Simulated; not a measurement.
A set of 12 reactions (silylene loss), with CCSD(T)/CBS values in kJ/mol:

| reaction | ΔE |
| --- | --- |
| `[NH2][AlH][SiH3]` → `[NH2][AlH2]` + `[SiH2]` | 243.6 |
| `[NH2][Zn][O][SiH3]` → `[NH2][Zn][OH]` + `[SiH2]` | 344.9 |
| `[SiH3][SbH][SiH3]` → `[SiH3][SbH2]` + `[SiH2]` | 279.5 |
| `[CH3][SnH2][SiH3]` → `[CH3][SnH3]` + `[SiH2]` | 266.7 |
| `FBN[SiH3]` → `NBF` + `[SiH2]` | 278.2 |
| `[SiH3]/N=[CH]\[SnH3]` → `N=[CH][SnH3]` + `[SiH2]` | 269.7 |
| `C=[N][AlH][SiH3]` → `C=[N][AlH2]` + `[SiH2]` | 245.5 |
| `O[Si](F)(F)[SiH3]` → `O[SiH](F)F` + `[SiH2]` | 224.6 |
| `O/C=N/[SiH3]` → `N=CO` + `[SiH2]` | 282.6 |
| `[CH3][Ge]([F])([SiH3])[Cl]` → `[CH3][GeH]([F])[Cl]` + `[SiH2]` | 253.9 |
| `N[SiH2][SiH2][SiH3]` → `N[SiH2][SiH3]` + `[SiH2]` | 244.4 |
| `O[SiH](Br)O[SiH3]` → `O[SiH](O)Br` + `[SiH2]` | 340.7 |

Computed with an electronic-structure code on PBE0-D4/def2-TZVP structures; ΔE is electronic, products minus reactants. CCSD(T)/CBS is the MP2 limit (def2-TZVPP, def2-QZVPP) plus CCSD(T) − MP2 in def2-TZVPP, frozen cores. This one scheme is used for every species. Double bonds are as drawn, so ΔE can hold a change between cis and trans. Functionals use def2-TZVPP. B3LYP here is the variant with VWN-RPA as its local correlation; programs differ in this. def2 core potentials past Kr. For Br, Ge, Sb, Sn outer-core shells are correlated without core-valence functions, which leaves a few kJ/mol of doubt a bond. Scalar relativity is left out up to krypton. One conformer a species, not always the lowest.

(1) Give the mean, mean absolute and largest difference (level minus CCSD(T)/CBS, kJ/mol) for: r2SCAN-D4, PBE0-D4, B3LYP-D4, ωB97X-V, ωB97M-V, PBE, r2SCAN, B3LYP, MP2/def2-TZVPP, CCSD/def2-TZVPP, CCSD(T)/def2-TZVPP, SCS-MP2/def2-QZVPP, MP2/CBS(def2), CCSD/CBS(def2). (Best estimate.)

The largest T1 diagnostic in the set is 0.017, for `[NH2][Zn][OH]` (customary mark 0.02).

CCSD(T)/CBS is a level of theory with its own doubt, and the functionals carry their triple-zeta basis error, so these figures describe this set and don't rank the functionals.

Answers

(1) Computed: 
```json
{"level": "r2SCAN-D4", "mean": "20.8", "mean absolute": "20.8", "largest": "25.4"}
{"level": "PBE0-D4", "mean": "12.9", "mean absolute": "12.9", "largest": "21.8"}
{"level": "B3LYP-D4", "mean": "-3.6", "mean absolute": "3.9", "largest": "-7.9"}
{"level": "ωB97X-V", "mean": "8.9", "mean absolute": "8.9", "largest": "15.1"}
{"level": "ωB97M-V", "mean": "-7.6", "mean absolute": "7.6", "largest": "-10.9"}
{"level": "PBE", "mean": "-2.5", "mean absolute": "9.6", "largest": "-21.9"}
{"level": "r2SCAN", "mean": "18.7", "mean absolute": "18.7", "largest": "23.4"}
{"level": "B3LYP", "mean": "-16.0", "mean absolute": "16.0", "largest": "-23.8"}
{"level": "MP2/def2-TZVPP", "mean": "11.1", "mean absolute": "11.1", "largest": "17.4"}
{"level": "CCSD/def2-TZVPP", "mean": "-12.1", "mean absolute": "12.1", "largest": "-18.0"}
{"level": "CCSD(T)/def2-TZVPP", "mean": "-7.6", "mean absolute": "7.6", "largest": "-12.0"}
{"level": "SCS-MP2/def2-QZVPP", "mean": "4.0", "mean absolute": "5.3", "largest": "12.4"}
{"level": "MP2/CBS(def2)", "mean": "18.7", "mean absolute": "18.7", "largest": "25.3"}
{"level": "CCSD/CBS(def2)", "mean": "-4.5", "mean absolute": "4.5", "largest": "-6.0"}
```

Wall-clock times of runs on species here (3 to 13 atoms): PBE0-D4/def2-TZVPP single point (25 runs), 0.25 to 7.5 s each on 2 to 4 threads, plus one NVIDIA H100 GPU for one of the runs; r2SCAN-D4/def2-TZVPP single point (25 runs), 0.55 to 12 s each on 2 to 4 threads, plus one NVIDIA H100 GPU for one of the runs; B97M-V/def2-TZVPP single point (23 runs), 0.65 to 15 s each on 2 to 4 threads, plus one NVIDIA H100 GPU for one of the runs; MP2/def2-QZVPP single point (16 runs), 3 to 27 s each on 2 to 4 threads, plus one NVIDIA H100 GPU for one of the runs; CCSD(T)/def2-QZVPP single point (7 runs), 2.1 s to 9.2 min each on 2 threads, plus one NVIDIA H100 GPU for 3 of the runs; PBE0-D4/def2-TZVP vibrational analysis (22 runs), 0.9 s to 3 min each on 2 to 4 threads, plus one NVIDIA H100 GPU for 2 of the runs. They ran on various AMD EPYC, Arm Neoverse and Intel Xeon processors (where recorded). Some hosts and some GPUs were shared, and the program was a development build.
